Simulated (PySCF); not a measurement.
Isomers of C6H7NO2Si, mass 153.025 u with the commonest isotopes. Method used: PBE0/pcSseg-1 in PySCF (dipole) on a GFN2-xTB geometry, gas phase. One conformer each, none proved a minimum here; rigid rotors.

Question: Order these by out-of-plane moment Σ m c² = (Ia + Ib − Ic)/2, smallest first.
A. `[N:1]#[C:2][CH2:3][C@@H:4]([SiH3:5])[C:6](=[C:7]=[O:8])[CH:9]=[O:10]` with C2–C3–C4–Si5 -73°, C3–C4–C6–C7 72°, C4–C6–C9–O10 -7°
B. `[CH:1]#[C:2][CH2:3][Si@:4]([CH3:5])([C:6]#[N:7])[C:8](=[O:9])[OH:10]` with C2–C3–Si4–C5 53°, C3–Si4–C8–O9 1°, Si4–C8–O10–H -179°
C. `[CH2:1]=[C:2]1[O:3][Si@@H:4]([C:5]#[N:6])[CH:7]=[CH:8][C@@H:9]1[OH:10]` with C8–C9–O10–H -174°, C1–C2–O3–Si4 169°, C2–O3–Si4–C5 -145°, O3–Si4–C7–C8 35°, C7–C8–C9–O10 55°

Answer: C (71.20 u·Å²), B (116.91 u·Å²), A (135.06 u·Å²).

Question: Order these by dipole moment, largest first.
A. `[N:1]#[C:2][CH2:3][C@@H:4]([SiH3:5])[C:6](=[C:7]=[O:8])[CH:9]=[O:10]` with C2–C3–C4–Si5 -73°, C3–C4–C6–C7 72°, C4–C6–C9–O10 -7°
B. `[CH2:1]=[C:2]1[O:3][Si@@H:4]([C:5]#[N:6])[CH:7]=[CH:8][C@@H:9]1[OH:10]` with C8–C9–O10–H -174°, C1–C2–O3–Si4 169°, C2–O3–Si4–C5 -145°, O3–Si4–C7–C8 35°, C7–C8–C9–O10 55°
C. `[CH:1]#[C:2][CH2:3][Si@:4]([CH3:5])([C:6]#[N:7])[C:8](=[O:9])[OH:10]` with C2–C3–Si4–C5 53°, C3–Si4–C8–O9 1°, Si4–C8–O10–H -179°

Answer: B (5.43 D), A (4.11 D), C (3.71 D).

Question: Order these by rotational constant A, largest first.
A. `[CH2:1]=[C:2]1[O:3][Si@@H:4]([C:5]#[N:6])[CH:7]=[CH:8][C@@H:9]1[OH:10]` with C8–C9–O10–H -174°, C1–C2–O3–Si4 169°, C2–O3–Si4–C5 -145°, O3–Si4–C7–C8 35°, C7–C8–C9–O10 55°
B. `[CH:1]#[C:2][CH2:3][Si@:4]([CH3:5])([C:6]#[N:7])[C:8](=[O:9])[OH:10]` with C2–C3–Si4–C5 53°, C3–Si4–C8–O9 1°, Si4–C8–O10–H -179°
C. `[N:1]#[C:2][CH2:3][C@@H:4]([SiH3:5])[C:6](=[C:7]=[O:8])[CH:9]=[O:10]` with C2–C3–C4–Si5 -73°, C3–C4–C6–C7 72°, C4–C6–C9–O10 -7°

Answer: A (2084 MHz), B (1522 MHz), C (1378 MHz).

```json
{"SMILES": "C=C1O[Si@@H](C#N)C=C[C@@H]1O", "point group": "C1", "Ia (u·Å²)": "242.56", "Ib (u·Å²)": "555.77", "Ic (u·Å²)": "655.94", "κ": "-0.79", "μa (D)": "5.27", "μb (D)": "1.26", "μc (D)": "0.37"}
{"SMILES": "N#CC[C@@H]([SiH3])C(=C=O)C=O", "point group": "C1", "Ia (u·Å²)": "366.78", "Ib (u·Å²)": "505.35", "Ic (u·Å²)": "601.99", "κ": "-0.40", "μa (D)": "2.93", "μb (D)": "1.38", "μc (D)": "2.53"}
{"SMILES": "C#CC[Si@](C)(C#N)C(=O)O", "point group": "C1", "Ia (u·Å²)": "331.97", "Ib (u·Å²)": "651.24", "Ic (u·Å²)": "749.39", "κ": "-0.76", "μa (D)": "0.51", "μb (D)": "2.49", "μc (D)": "2.70"}
```

Run times: 3 timed runs behind this (PBE0/pcSseg-1 NMR shielding; inputs of 17 atoms) took 28 to 78 s of wall time each, on one thread of various Arm Neoverse and Intel Xeon processors. The hosts were shared, so the times are rough.
